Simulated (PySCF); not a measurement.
# How methods differ on the ionisation energy of Mt⁹⁹⁺

Mt⁹⁹⁺ [Ne] → Mt¹⁰⁰⁺ [He] 2s2 2p5 [2p1/2^2 2p3/2^3, M_J = 3/2], as a difference of total energies. All numbers are calculated (PySCF 2.14, the two-component X2C-1e Hamiltonian, in an uncontracted even-tempered set (16 s from 110 bohr⁻², ratio 2.4; 14 p from 150 bohr⁻², ratio 2.4; 5 d from 490 bohr⁻², ratio 2.6; 4 f from 740 bohr⁻², ratio 2.6)). Correlated levels: nothing frozen; the 20 highest virtual spinors dropped. "Screened" scales the spin-orbit matrix elements by Boettger's factors to mimic the two-electron term; Breit and QED terms are absent.

```csv
method,ionisation energy (eV)
GHF (spin-free),38892.1
GMP2 (spin-free),38894.1
GHF (screened spin-orbit),36721.9
GMP2 (screened spin-orbit),36723.8
```

For this ion Breit and QED terms and the two-electron picture change, all absent here, outweigh the correlation shift from GHF to GMP2.

The spin-free rows lack the spin-orbit shift.

For comparison: 36700 ± 500 eV (theoretical estimate listed by NIST; NIST Atomic Spectra Database, ionization energies).
